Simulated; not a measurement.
Trial structure: H6Si6 (intended: SMILES [SiH]1=[SiH][SiH]=[SiH][SiH]=[SiH]1), flat, all ring bonds of one length, slightly longer.

```xyz
12

Si     2.1978     0.0000     0.0000
Si     1.0989    -1.9034     0.0000
Si    -1.0989    -1.9034     0.0000
Si    -2.1978     0.0000     0.0000
Si    -1.0989     1.9034     0.0000
Si     1.0989     1.9034     0.0000
H      3.6680     0.0000     0.0000
H      1.8340    -3.1766     0.0000
H     -1.8340    -3.1766     0.0000
H     -3.6680     0.0000     0.0000
H     -1.8340     3.1766     0.0000
H      1.8340     3.1766     0.0000
```
Charge 0, spin multiplicity 1.

Task: Describe the outcome of relaxing it with PBE0-D3(BJ)/def2-TZVP, restricted as run.

Result: After 4 energy evaluations the energy has fallen by 0.20 kcal/mol and the intended bonds are there. The end point (D6h): first-order saddle, 81i cm⁻¹. The lowest imaginary mode moves mainly the six Si atoms, all equally, alternately above and below the ring plane. The symmetry of the start probably held the run here.
Pushed off the saddle, the structure relaxes by a further 0.61 kcal/mol and now the bonds are those of the previous point (now against before: another conformation, Si–Si–Si–Si torsions 29° against 0°). The end point (D3d): minimum.

Final geometry:
```xyz
12

Si     2.1891     0.0000    -0.1630
Si     1.0946    -1.8959     0.1629
Si    -1.0946    -1.8959    -0.1629
Si    -2.1891     0.0000     0.1630
Si    -1.0946     1.8959    -0.1629
Si     1.0946     1.8959     0.1629
H      3.6626     0.0000     0.0267
H      1.8314    -3.1719    -0.0268
H     -1.8314    -3.1719     0.0268
H     -3.6626     0.0000    -0.0267
H     -1.8314     3.1719     0.0268
H      1.8314     3.1719    -0.0268
```

Bonds are judged by distance (1.2 times the sum of covalent radii, 1.32 for bridging hydrogen, 1.5 where pieces are held stiffly; atoms across a flat four-ring of two O, N, S or halogen bridges, and doubly bridged s-block atoms, are not joined).
